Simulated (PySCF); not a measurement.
## An excited-state table with gaps

Mo(NHMe2)(CO)5, C₇H₇MoNO₅ (singlet state).
Structure used (PBE0-D3(BJ)/def2-SVP), in Å, numbered top down from 1:
```xyz
21
C7H7MoNO5 angstrom
Mo     0.135    0.160   -1.111
N      0.129    0.136    1.231
C      0.618   -1.106    1.828
C     -1.134    0.558    1.837
H      0.818    0.861    1.430
H      1.602   -1.359    1.411
H     -0.076   -1.924    1.587
H      0.699   -1.031    2.928
H     -1.057    0.638    2.937
H     -1.439    1.530    1.427
H     -1.916   -0.175    1.597
C      0.192    0.230   -3.085
O      0.228    0.274   -4.235
C      2.175    0.182   -1.106
O      3.321    0.188   -1.157
C     -1.902    0.115   -1.235
O     -3.041    0.087   -1.362
C      0.088    2.199   -1.091
O      0.055    3.345   -1.132
C      0.156   -1.878   -1.246
O      0.162   -3.016   -1.380
```

Method used: TDDFT CAM-B3LYP/def2-SVPD, vertical, gas phase, core orbitals frozen in the response, def2 core potentials past Kr in PySCF. Spin–orbit coupling is left out.

Lowest singlets, with some entries withheld (?).

| state | E (eV) | f | main configurations (H = HOMO, L = LUMO) |
| --- | --- | --- | --- |
| S1 | 3.20 | ? | H→L (64%), H-1→L (23%), H-2→L+2 (11%) |
| S2 | 3.21 | ? | H-1→L (63%), H→L (23%), H-2→L+1 (11%) |
| S3 | 3.27 | ? | H-2→L (94%) |
| S4 | 3.58 | ? | H→L+1 (32%), H-1→L+2 (29%), H-1→L+1 (20%) |
| S5 | 3.66 | ? | H-1→L+1 (33%), H→L+2 (29%), H→L+1 (18%) |
| S6 | 3.89 | ? | H-1→L+2 (33%), H→L+1 (31%), H→L+2 (20%) |
| S7 | 3.92 | ? | H→L+2 (32%), H-1→L+1 (29%), H-1→L+2 (22%) |
| S8 | 4.14 | ? | H→L+3 (44%), H-2→L+1 (33%), H-1→L+3 (20%) |
| S9 | 4.15 | ? | H-1→L+3 (44%), H-2→L+2 (33%), H→L+3 (20%) |
| S10 | 4.38 | ? | H-2→L+3 (100%) |

Q: What stands in place of each question mark?

A: 
- S1: f = 0.018
- S2: f = 0.017
- S3: f = 0.0001
- S4: f = 0.0000
- S5: f = 0.0000
- S6: f = 0.0000
- S7: f = 0.0083
- S8: f = 0.0016
- S9: f = 0.0011
- S10: f = 0.0000

Q: Where do the lowest triplets lie (Tamm–Dancoff)?

A: T1 2.75 eV, H-1→L (55%), H→L (38%); T2 2.75 eV, H→L (55%), H-1→L (38%); T3 3.13 eV, H-2→L (93%); T4 3.49 eV, H→L+1 (32%), H-1→L+2 (28%), H-1→L+1 (19%). E(S1) − E(T1) = +0.46 eV.

Q: How far apart are S1 and S7, in eV and cm⁻¹?

A: 3.921 − 3.204 = 0.717 eV, or about 5790 cm⁻¹.

Q: What is the mean static polarisability from the same response equations?

A: 158.4 au (23.47 Å³), with principal values 145.1, 162.7 and 167.4 au.

Hardware: 2 threads of an Intel Xeon 6975P-C (shared host). Cost: 1.9 min wall, 4.2 min CPU (grids of density and orbitals included), 3.3 GiB resident at most.
